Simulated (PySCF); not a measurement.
**One molecule, a ladder of functionals, a line**

Molecule: `[SiH3]O[SiH2][Se][SiH3]`, H$_{8}$OSeSi$_{3}$.

Molfile (atoms numbered from 1):
```
H8OSeSi3
     RDKit          3D

 13 12  0  0  0  0  0  0  0  0999 V2000
   -2.0233    0.7853   -0.1477 Si  0  0  0  0  0  4  0  0  0  0  0  0
   -1.1104   -0.5926   -0.3537 O   0  0  0  0  0  0  0  0  0  0  0  0
   -0.1271   -1.6862    0.4022 Si  0  0  0  0  0  4  0  0  0  0  0  0
    1.5206   -0.6224    1.5698 Se  0  0  0  0  0  2  0  0  0  0  0  0
    2.1487    0.6797   -0.2050 Si  0  0  0  0  0  4  0  0  0  0  0  0
   -2.0521    1.5154   -1.4455 H   0  0  0  0  0  0  0  0  0  0  0  0
   -3.4120    0.4070    0.2467 H   0  0  0  0  0  0  0  0  0  0  0  0
   -1.4240    1.6496    0.9113 H   0  0  0  0  0  0  0  0  0  0  0  0
    0.4577   -2.5458   -0.6606 H   0  0  0  0  0  0  0  0  0  0  0  0
   -0.8726   -2.4964    1.4071 H   0  0  0  0  0  0  0  0  0  0  0  0
    3.4942    1.2268    0.1287 H   0  0  0  0  0  0  0  0  0  0  0  0
    1.1930    1.8071   -0.4155 H   0  0  0  0  0  0  0  0  0  0  0  0
    2.2139   -0.1447   -1.4478 H   0  0  0  0  0  0  0  0  0  0  0  0
  1  2  1  0
  2  3  1  0
  3  4  1  0
  4  5  1  0
  1  6  1  0
  1  7  1  0
  1  8  1  0
  3  9  1  0
  3 10  1  0
  5 11  1  0
  5 12  1  0
  5 13  1  0
M  END
```

GIAO shieldings (ppm, equivalent atoms averaged) in PySCF 2.14 on the PBE0-D3(BJ)/def2-SVP geometry, basis pcSseg-1, gas phase, non-relativistic:

| functional | exact exchange (%) | σ(Si3) | σ(Si1) | σ(Si5) | σ(O2) |
| --- | --- | --- | --- | --- | --- |
| BLYP | 0 | 334.8 | 371.3 | 377.5 | 288.2 |
| BP86 | 0 | 341.1 | 374.4 | 387.3 | 292.2 |
| PBE | 0 | 342.2 | 375.5 | 390.1 | 292.9 |
| B3LYP | 20 | 348.7 | 383.1 | 390.3 | 298.3 |
| mPW1PW91 | 25 | 358.8 | 389.4 | 402.8 | 303.8 |
| BHandHLYP | 50 | 370.7 | 402.3 | 409.7 | 309.7 |
| HF | 100 | 411.3 | 437.8 | 444.1 | 323.4 |

Task: Fit each shielding as a line in the percentage of exact exchange.

Result: σ(Si3) = 338.4 + 0.71 x (rms 3.2 ppm); σ(Si1) = 372.9 + 0.63 x (rms 1.9 ppm); σ(Si5) = 384.0 + 0.58 x (rms 4.7 ppm); σ(O2) = 292.1 + 0.33 x (rms 2.1 ppm). The functionals also differ in their semilocal parts, which the line can't hold; Hartree–Fock has no correlation at all.

Task: What does the line predict for PBE0 (25 %), and what does the run give?

Result: σ(Si3): 356.1 predicted, 359.9 computed; σ(Si1): 388.6 predicted, 390.7 computed; σ(Si5): 398.5 predicted, 405.4 computed; σ(O2): 300.4 predicted, 304.5 computed ppm.

Cost: 8 timed runs behind this (inputs of 13 atoms) took 12 to 27 s of wall time each (median 20 s), on one thread of Arm Neoverse V1. Among them: HF/pcSseg-1 NMR shielding, 12 s; BHandHLYP/pcSseg-1 NMR shielding, 20 s; B3LYP/pcSseg-1 NMR shielding, 20 s; mPW1PW91/pcSseg-1 NMR shielding, 21 s; BLYP/pcSseg-1 NMR shielding, 27 s; PBE/pcSseg-1 NMR shielding, 27 s. Each time covers all that its run computed. The hosts were shared, so the times are rough.
